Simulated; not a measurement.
# Nudged elastic band run: AlCl2H4N2

Input:

```yaml
crystal:
  periodic: [false, false, false]
  atoms:
    - { symbol: Al, position_ang: [0.034941, 0.086901, 0.93647] }
    - { symbol: Cl, position_ang: [0.022901, 2.032323, 1.79902] }
    - { symbol: "N", position_ang: [1.290792, -0.016269, -0.44969] }
    - { symbol: H, position_ang: [1.550533, -0.888841, -0.911258] }
    - { symbol: H, position_ang: [1.529262, 0.774559, -1.050817] }
    - { symbol: "N", position_ang: [-1.325917, -0.082872, -0.33929] }
    - { symbol: H, position_ang: [-1.653506, 0.692985, -0.917479] }
    - { symbol: H, position_ang: [-1.581201, -0.969454, -0.776684] }
    - { symbol: Cl, position_ang: [0.132196, -1.629332, 2.189729] }
magnetization:
  spin_polarized: true
  initial_magnetization: 1
basis:
  gaussian: { orbitals: def2-SVP }
hamiltonian:
  xc: b3lyp
neb:
  order_check: false
  images: 7
  f_tol: 0.03
  max_iterations: 60
  final_atoms:
    - { symbol: Al, position_ang: [0.03463501, 0.09308492, 0.93414201] }
    - { symbol: Cl, position_ang: [0.03349865, 2.03515811, 1.80166705] }
    - { symbol: "N", position_ang: [1.2911397, -0.01652423, -0.45061572] }
    - { symbol: H, position_ang: [1.56013781, -0.89159648, -0.90202956] }
    - { symbol: H, position_ang: [1.52859101, 0.76898766, -1.05784892] }
    - { symbol: "N", position_ang: [-1.32785207, -0.07875141, -0.33970873] }
    - { symbol: H, position_ang: [-1.60406892, -0.97159034, -0.75057516] }
    - { symbol: H, position_ang: [-1.63795858, 0.685052, -0.94165716] }
    - { symbol: Cl, position_ang: [0.12187839, -1.6238202, 2.18662719] }
  initial_path:
    images:
      - { positions_ang: [[0.034941, 0.086901, 0.93647], [0.022901, 2.032323, 1.79902], [1.290792, -0.016269, -0.44969], [1.550533, -0.888841, -0.911258], [1.529262, 0.774559, -1.050817], [-1.325917, -0.082872, -0.33929], [-1.653506, 0.692985, -0.917479], [-1.581201, -0.969454, -0.776684], [0.132196, -1.629332, 2.189729]] }
      - { positions_ang: [[0.0256387, 0.0662495, 0.70240794], [0.04297777, 1.47538658, 1.96674389], [1.37261843, 0.00949078, -0.59384695], [1.68121731, -0.86823499, -1.02615297], [1.6613348, 0.83729186, -1.10024657], [-1.42051104, -0.04304399, -0.47578243], [-1.83229391, 0.33290808, -0.89423174], [-1.68081057, -0.49208234, -0.94123472], [0.14982951, -1.31796549, 2.84234455]] }
      - { positions_ang: [[0.0163364, 0.045598, 0.46834587], [0.06305454, 0.91845017, 2.13446779], [1.45444486, 0.03525055, -0.7380039], [1.81190161, -0.84762897, -1.14104795], [1.79340761, 0.90002472, -1.14967613], [-1.51510508, -0.00321599, -0.61227486], [-2.01108181, -0.02716884, -0.87098448], [-1.78042014, -0.01471067, -1.10578544], [0.16746302, -1.00659897, 3.4949601]] }
      - { positions_ang: [[0.0070341, 0.0249465, 0.23428381], [0.0831313, 0.36151375, 2.30219168], [1.53627129, 0.06101033, -0.88216086], [1.94258592, -0.82702296, -1.25594292], [1.92548041, 0.96275758, -1.1991057], [-1.60969911, 0.03661202, -0.74876729], [-2.18986972, -0.38724576, -0.84773722], [-1.88002971, 0.46266099, -1.27033616], [0.18509652, -0.69523246, 4.14757566]] }
      - { positions_ang: [[-0.0022682, 0.004295, 0.00022175], [0.10320807, -0.19542266, 2.46991558], [1.61809771, 0.08677011, -1.02631781], [2.07327022, -0.80641694, -1.37083789], [2.05755321, 1.02549045, -1.24853527], [-1.70429315, 0.07644003, -0.88525972], [-2.36865763, -0.74732269, -0.82448996], [-1.97963928, 0.94003265, -1.43488689], [0.20273003, -0.38386595, 4.80019121]] }
      - { positions_ang: [[0.0069576, 0.02649248, 0.23370181], [0.08578071, 0.36222253, 2.30285345], [1.53635821, 0.06094652, -0.88239229], [1.94498712, -0.82771183, -1.25363581], [1.92531266, 0.96136475, -1.20086368], [-1.61018288, 0.03764217, -0.74887197], [-2.17751045, -0.8033896, -0.80601126], [-1.89421911, 0.87628749, -1.31157945], [0.18251712, -0.69385451, 4.1468002]] }
      - { positions_ang: [[0.0161834, 0.04868996, 0.46718188], [0.06835336, 0.91986772, 2.13579132], [1.45461871, 0.03512294, -0.73846676], [1.81670402, -0.84900671, -1.13643373], [1.79307211, 0.89723905, -1.15319209], [-1.51607261, -0.00115569, -0.61248423], [-1.98636327, -0.85945651, -0.78753256], [-1.80879893, 0.81254232, -1.18827202], [0.16230421, -1.00384307, 3.4934092]] }
      - { positions_ang: [[0.02540921, 0.07088744, 0.70066195], [0.050926, 1.47751291, 1.96872918], [1.3728792, 0.00929935, -0.59454124], [1.68842092, -0.87030159, -1.01923164], [1.66083156, 0.83311335, -1.10552051], [-1.42196234, -0.03995355, -0.47609648], [-1.7952161, -0.91552343, -0.76905386], [-1.72337875, 0.74879716, -1.06496459], [0.1420913, -1.31383164, 2.84001819]] }
      - { positions_ang: [[0.03463501, 0.09308492, 0.93414201], [0.03349865, 2.03515811, 1.80166705], [1.2911397, -0.01652423, -0.45061572], [1.56013781, -0.89159648, -0.90202956], [1.52859101, 0.76898766, -1.05784892], [-1.32785207, -0.07875141, -0.33970873], [-1.60406892, -0.97159034, -0.75057516], [-1.63795858, 0.685052, -0.94165716], [0.12187839, -1.6238202, 2.18662719]] }
```

Launched with:

```bash
$ dft run input.yaml --threads 4 --pin off --max-ram 5120MiB --backend cpu --events-out ev --progress --plain --runs-dir out
```

Output, in part (warnings, iteration lines):

```
NEB end point (image 0): max|allowed force component| = 2.886e-2 eV/Å (the criterion of neb.relax_end_points is 1.000e-2)
NEB end point (image 8): max|allowed force component| = 7.585e-3 eV/Å (the criterion of neb.relax_end_points is 1.000e-2)
NEB iter   1: max|band force component| = 1.569e2 eV/Å  barrier→ = 49.2532 eV  barrier← = 49.2533 eV  Δτ_max = 0.2000 Å  (666 SCF iters)
NEB iter   2: max|band force component| = 4.937e1 eV/Å  barrier→ = 16.7713 eV  barrier← = 16.7714 eV  Δτ_max = 0.2000 Å  (358 SCF iters)
NEB iter   3: max|band force component| = 3.018e1 eV/Å  barrier→ = 11.0454 eV  barrier← = 11.0455 eV  Δτ_max = 0.2000 Å  (347 SCF iters)
NEB iter   4: max|band force component| = 1.357e1 eV/Å  barrier→ = 6.7473 eV  barrier← = 6.7474 eV  Δτ_max = 0.1980 Å  (300 SCF iters)
NEB iter   5: max|band force component| = 6.337e0 eV/Å  barrier→ = 4.8219 eV  barrier← = 4.8220 eV  Δτ_max = 0.2000 Å  (306 SCF iters)
NEB iter   6: max|band force component| = 4.201e0 eV/Å  barrier→ = 3.5461 eV  barrier← = 3.5461 eV  Δτ_max = 0.2000 Å  (296 SCF iters)
NEB iter   7: max|band force component| = 5.769e0 eV/Å  barrier→ = 2.7587 eV  barrier← = 2.7588 eV  Δτ_max = 0.1013 Å  (295 SCF iters)
NEB iter   8: max|band force component| = 2.239e0 eV/Å  barrier→ = 2.2041 eV  barrier← = 2.2042 eV  Δτ_max = 0.2000 Å  (285 SCF iters)
NEB iter   9: max|band force component| = 7.493e-1 eV/Å  barrier→ = 2.0535 eV  barrier← = 2.0536 eV  Δτ_max = 0.2000 Å  (365 SCF iters)
NEB iter  10: max|band force component| = 9.729e-1 eV/Å  barrier→ = 1.9638 eV  barrier← = 1.9639 eV  Δτ_max = 0.1008 Å  (359 SCF iters)
NEB iter  11: max|band force component| = 1.622e0 eV/Å  barrier→ = 1.9213 eV  barrier← = 1.9213 eV  Δτ_max = 0.0502 Å  (298 SCF iters)
NEB iter  12: max|band force component| = 1.229e0 eV/Å  barrier→ = 1.9050 eV  barrier← = 1.9051 eV  Δτ_max = 0.1006 Å  (285 SCF iters)
NEB iter  13: max|band force component| = 6.126e-1 eV/Å  barrier→ = 1.8953 eV  barrier← = 1.8954 eV  Δτ_max = 0.2000 Å  (291 SCF iters)
NEB iter  14: max|band force component| = 5.828e-1 eV/Å  barrier→ = 1.9397 eV  barrier← = 1.9398 eV  Δτ_max = 0.1012 Å  (281 SCF iters)
NEB iter  15: max|band force component| = 2.936e-1 eV/Å  barrier→ = 1.9719 eV  barrier← = 1.9720 eV  CI = image 4  Δτ_max = 0.2000 Å  (260 SCF iters)
NEB iter  16: max|band force component| = 2.927e-1 eV/Å  barrier→ = 1.8865 eV  barrier← = 1.8866 eV  CI = image 4  Δτ_max = 0.1006 Å  (275 SCF iters)
NEB iter  17: max|band force component| = 4.517e-1 eV/Å  barrier→ = 1.8908 eV  barrier← = 1.8909 eV  CI = image 4  Δτ_max = 0.0502 Å  (284 SCF iters)
NEB iter  18: max|band force component| = 4.963e-1 eV/Å  barrier→ = 1.8913 eV  barrier← = 1.8913 eV  CI = image 4  Δτ_max = 0.0506 Å  (273 SCF iters)
NEB iter  19: max|band force component| = 5.056e-1 eV/Å  barrier→ = 1.8789 eV  barrier← = 1.8789 eV  CI = image 4  Δτ_max = 0.0502 Å  (275 SCF iters)
NEB iter  20: max|band force component| = 4.979e-1 eV/Å  barrier→ = 1.8643 eV  barrier← = 1.8644 eV  CI = image 4  Δτ_max = 0.1006 Å  (256 SCF iters)
NEB iter  21: max|band force component| = 5.075e-1 eV/Å  barrier→ = 1.8416 eV  barrier← = 1.8417 eV  CI = image 4  Δτ_max = 0.2000 Å  (263 SCF iters)
NEB iter  22: max|band force component| = 1.363e0 eV/Å  barrier→ = 1.9779 eV  barrier← = 1.9779 eV  CI = image 4  Δτ_max = 0.0998 Å  (330 SCF iters)
NEB iter  23: max|band force component| = 1.352e0 eV/Å  barrier→ = 1.9905 eV  barrier← = 1.9906 eV  CI = image 4  Δτ_max = 0.1997 Å  (277 SCF iters)
NEB iter  24: max|band force component| = 1.287e0 eV/Å  barrier→ = 2.0230 eV  barrier← = 2.0231 eV  CI = image 4  Δτ_max = 0.1990 Å  (336 SCF iters)
NEB iter  25: max|band force component| = 1.024e0 eV/Å  barrier→ = 2.0569 eV  barrier← = 2.0570 eV  CI = image 4  Δτ_max = 0.1987 Å  (315 SCF iters)
NEB iter  26: max|band force component| = 6.605e-1 eV/Å  barrier→ = 2.0912 eV  barrier← = 2.0913 eV  CI = image 4  Δτ_max = 0.2000 Å  (368 SCF iters)
NEB iter  27: max|band force component| = 5.631e-1 eV/Å  barrier→ = 2.1021 eV  barrier← = 2.1022 eV  CI = image 4  Δτ_max = 0.2000 Å  (366 SCF iters)
NEB iter  28: max|band force component| = 5.036e-1 eV/Å  barrier→ = 2.0980 eV  barrier← = 2.0981 eV  CI = image 4  Δτ_max = 0.1964 Å  (316 SCF iters)
NEB iter  29: max|band force component| = 4.672e-1 eV/Å  barrier→ = 2.0983 eV  barrier← = 2.0983 eV  CI = image 4  Δτ_max = 0.2000 Å  (366 SCF iters)
NEB iter  30: max|band force component| = 3.224e-1 eV/Å  barrier→ = 2.0929 eV  barrier← = 2.0929 eV  CI = image 4  Δτ_max = 0.2000 Å  (416 SCF iters)
NEB iter  31: max|band force component| = 6.043e-1 eV/Å  barrier→ = 2.0989 eV  barrier← = 2.0989 eV  CI = image 4  Δτ_max = 0.1003 Å  (477 SCF iters)
NEB iter  32: max|band force component| = 5.724e-1 eV/Å  barrier→ = 2.1027 eV  barrier← = 2.1028 eV  CI = image 4  Δτ_max = 0.1003 Å  (506 SCF iters)
NEB iter  33: max|band force component| = 4.555e-1 eV/Å  barrier→ = 2.1056 eV  barrier← = 2.1057 eV  CI = image 4  Δτ_max = 0.1003 Å  (505 SCF iters)
NEB iter  34: max|band force component| = 1.010e0 eV/Å  barrier→ = 2.1073 eV  barrier← = 2.1074 eV  CI = image 4  Δτ_max = 0.0519 Å  (543 SCF iters)
NEB iter  35: max|band force component| = 5.746e-1 eV/Å  barrier→ = 2.1081 eV  barrier← = 2.1082 eV  CI = image 4  Δτ_max = 0.1000 Å  (486 SCF iters)
NEB iter  36: max|band force component| = 5.006e-1 eV/Å  barrier→ = 2.1090 eV  barrier← = 2.1091 eV  CI = image 4  Δτ_max = 0.1001 Å  (476 SCF iters)
NEB iter  37: max|band force component| = 4.457e-1 eV/Å  barrier→ = 2.1043 eV  barrier← = 2.1044 eV  CI = image 4  Δτ_max = 0.1010 Å  (517 SCF iters)
NEB iter  38: max|band force component| = 6.913e-1 eV/Å  barrier→ = 2.0978 eV  barrier← = 2.0979 eV  CI = image 4  Δτ_max = 0.0501 Å  (510 SCF iters)
NEB iter  39: max|band force component| = 4.041e-1 eV/Å  barrier→ = 2.0964 eV  barrier← = 2.0965 eV  CI = image 4  Δτ_max = 0.1003 Å  (440 SCF iters)
NEB iter  40: max|band force component| = 4.279e-1 eV/Å  barrier→ = 2.0952 eV  barrier← = 2.0953 eV  CI = image 4  Δτ_max = 0.1001 Å  (497 SCF iters)
NEB iter  41: max|band force component| = 5.460e-1 eV/Å  barrier→ = 2.0963 eV  barrier← = 2.0964 eV  CI = image 4  Δτ_max = 0.1004 Å  (469 SCF iters)
NEB iter  42: max|band force component| = 4.746e-1 eV/Å  barrier→ = 2.0942 eV  barrier← = 2.0943 eV  CI = image 4  Δτ_max = 0.2000 Å  (488 SCF iters)
NEB iter  43: max|band force component| = 4.227e-1 eV/Å  barrier→ = 2.0858 eV  barrier← = 2.0858 eV  CI = image 4  Δτ_max = 0.2000 Å  (424 SCF iters)
NEB iter  44: max|band force component| = 4.730e-1 eV/Å  barrier→ = 2.0804 eV  barrier← = 2.0805 eV  CI = image 4  Δτ_max = 0.2000 Å  (439 SCF iters)
NEB iter  45: max|band force component| = 7.376e-1 eV/Å  barrier→ = 2.0645 eV  barrier← = 2.0646 eV  CI = image 4  Δτ_max = 0.2000 Å  (383 SCF iters)
NEB iter  46: max|band force component| = 1.377e0 eV/Å  barrier→ = 2.0595 eV  barrier← = 2.0596 eV  CI = image 4  Δτ_max = 0.2000 Å  (381 SCF iters)
NEB iter  47: max|band force component| = 1.788e0 eV/Å  barrier→ = 2.0495 eV  barrier← = 2.0496 eV  CI = image 4  Δτ_max = 0.2000 Å  (379 SCF iters)
NEB iter  48: max|band force component| = 1.345e0 eV/Å  barrier→ = 2.0532 eV  barrier← = 2.0533 eV  CI = image 4  Δτ_max = 0.2000 Å  (365 SCF iters)
NEB iter  49: max|band force component| = 5.726e-1 eV/Å  barrier→ = 2.0555 eV  barrier← = 2.0556 eV  CI = image 4  Δτ_max = 0.2000 Å  (371 SCF iters)
NEB iter  50: max|band force component| = 4.308e-1 eV/Å  barrier→ = 2.0336 eV  barrier← = 2.0337 eV  CI = image 4  Δτ_max = 0.1970 Å  (357 SCF iters)
NEB iter  51: max|band force component| = 5.557e-1 eV/Å  barrier→ = 2.0348 eV  barrier← = 2.0349 eV  CI = image 4  Δτ_max = 0.2000 Å  (370 SCF iters)
NEB iter  52: max|band force component| = 3.134e-1 eV/Å  barrier→ = 1.9963 eV  barrier← = 1.9964 eV  CI = image 4  Δτ_max = 0.2000 Å  (353 SCF iters)
NEB iter  53: max|band force component| = 3.856e-1 eV/Å  barrier→ = 1.9891 eV  barrier← = 1.9891 eV  CI = image 4  Δτ_max = 0.1008 Å  (353 SCF iters)
NEB iter  54: max|band force component| = 2.712e-1 eV/Å  barrier→ = 1.9632 eV  barrier← = 1.9632 eV  CI = image 4  Δτ_max = 0.1013 Å  (289 SCF iters)
NEB iter  55: max|band force component| = 1.403e-1 eV/Å  barrier→ = 1.9505 eV  barrier← = 1.9506 eV  CI = image 4  Δτ_max = 0.2000 Å  (297 SCF iters)
NEB iter  56: max|band force component| = 1.384e-1 eV/Å  barrier→ = 1.9126 eV  barrier← = 1.9127 eV  CI = image 4  Δτ_max = 0.1010 Å  (287 SCF iters)
NEB iter  57: max|band force component| = 1.673e-1 eV/Å  barrier→ = 1.8936 eV  barrier← = 1.8936 eV  CI = image 4  Δτ_max = 0.1007 Å  (282 SCF iters)
NEB iter  58: max|band force component| = 1.786e-1 eV/Å  barrier→ = 1.8852 eV  barrier← = 1.8852 eV  CI = image 4  Δτ_max = 0.2000 Å  (282 SCF iters)
NEB iter  59: max|band force component| = 2.647e-1 eV/Å  barrier→ = 1.8854 eV  barrier← = 1.8855 eV  CI = image 4  Δτ_max = 0.0993 Å  (294 SCF iters)
NEB iter  60: max|band force component| = 2.431e-1 eV/Å  barrier→ = 1.9299 eV  barrier← = 1.9299 eV  CI = image 4  Δτ_max = 0.1981 Å  (286 SCF iters)
Error: NEB band did not converge after 60 iterations: max|band force component| = 2.43e-1 eV/Å (threshold 3.0e-2); raise `neb.max_iterations` in a new run, which can start from the last band evaluated (`neb.initial_path`, with `crystal.atoms` and `neb.final_atoms` set to its first and last images), …
```

It did not converge within its limit. The band didn't meet its force threshold, so its energies are provisional: the largest band force was still 0.24 eV/Å, and over the last iterations the top moved between 1.89 and 1.93 eV. Neighbouring images lie up to 1.8 Å apart, so the band is torn or far too coarse.

Final band:

| image | path coordinate (Å) | energy (kJ/mol) |
| --- | --- | --- |
| 0 | 0.00 | 0.0 |
| 1 | 1.30 | 21.5 |
| 2 | 2.60 | 53.9 |
| 3 | 3.89 | 135.2 |
| 4 | 5.19 | 186.2 |
| 5 | 7.02 | 101.0 |
| 6 | 8.84 | 15.8 |
| 7 | 10.67 | 37.0 |
| 8 | 12.50 | 0.0 |

The run took 22 min on 4 threads of Arm Neoverse V1, with other jobs on the host, peak memory 0.39 GiB.
